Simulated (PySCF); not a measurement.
## `[PH3+][B@H-](Br)C1CC1`, C₃H₉BBrP

Geometry:
| atom | x (Å) | y (Å) | z (Å) |
| --- | --- | --- | --- |
| P1 | 2.713 | -0.246 | 3.121 |
| B2 | 1.138 | 0.939 | 2.969 |
| Br3 | 0.569 | 0.955 | 4.926 |
| C4 | 0.113 | 0.235 | 1.974 |
| C5 | -0.671 | -1.004 | 2.339 |
| C6 | -1.375 | 0.307 | 2.194 |
| H7 | 2.422 | -1.541 | 3.606 |
| H8 | 3.742 | 0.167 | 3.999 |
| H9 | 3.461 | -0.554 | 1.953 |
| H10 | 1.583 | 2.021 | 2.638 |
| H11 | 0.410 | 0.293 | 0.919 |
| H12 | -0.831 | -1.768 | 1.573 |
| H13 | -0.559 | -1.395 | 3.356 |
| H14 | -1.725 | 0.796 | 3.107 |
| H15 | -2.015 | 0.458 | 1.320 |

The calculation used GIAO PBE0/pcSseg-1 magnetisability, rotational g tensor and spin-rotation constants, non-relativistic, gas phase (PySCF). Geometry: PBE0-D3(BJ)/def2-SVP.

The calculation is non-relativistic, which matters for the atoms heavier than Zn.

Question: Give the nuclear spin-rotation constants along the inertial axes (H = +C I·J) beside the isotropic shieldings.

Answer: Rotational constants 1.8347, 1.5512, 0.9455 GHz. A star marks the isotopologue with that one atom substituted, in its own axes.
| atom | isotope | Caa (kHz) | Cbb (kHz) | Ccc (kHz) | mean (kHz) | σ (ppm) |
| --- | --- | --- | --- | --- | --- | --- |
| P1 | 31P | 2.364 | 1.751 | 1.166 | 1.760 | 466.8 |
| B2 | 11B | 0.267 | 0.269 | 0.174 | 0.237 | 117.1 |
| Br3 | 79Br | 0.929 | 0.513 | 0.638 | 0.694 | 2792.9 |
| H7 | 1H | -0.204 | -0.164 | 0.043 | -0.108 | 27.3 |
| H8 | 1H | 0.034 | -0.127 | -0.099 | -0.064 | 27.1 |
| H9 | 1H | -0.082 | -0.037 | -0.088 | -0.069 | 26.8 |
| H10 | 1H | -0.160 | -0.121 | 0.035 | -0.082 | 27.6 |
| H11 | 1H | -0.111 | -0.112 | -0.079 | -0.101 | 31.6 |
| H12 | 1H | -0.042 | -0.153 | -0.082 | -0.092 | 31.1 |
| H13 | 1H | -0.122 | -0.154 | -0.037 | -0.104 | 31.0 |
| H14 | 1H | -0.094 | -0.059 | -0.098 | -0.084 | 30.5 |
| H15 | 1H | -0.056 | -0.125 | -0.083 | -0.088 | 30.7 |
| C4 | 13C* | 0.119 | 0.234 | 0.127 | 0.160 | 185.5 |
| C5 | 13C* | 0.132 | 0.189 | 0.155 | 0.158 | 183.5 |
| C6 | 13C* | 0.145 | 0.264 | 0.121 | 0.177 | 178.8 |

For the geometry as given, no vibrational averaging.

Question: How do the rotational constants and the g tensor change when H7, H8, H9, H10, H11, H12, H13, H14, H15 are replaced by deuterium?

Answer: Constants 1.5877, 1.3595, 0.8440 GHz; g 0.0070, -0.0019, 0.0010, against 0.0099, -0.0034, 0.0012 before.

Run time: the PySCF run behind this (15 atoms in its input) took 33 s of wall time on one thread of Arm Neoverse V1, with a peak memory of 0.85 GiB. The host was shared, so the time is rough.
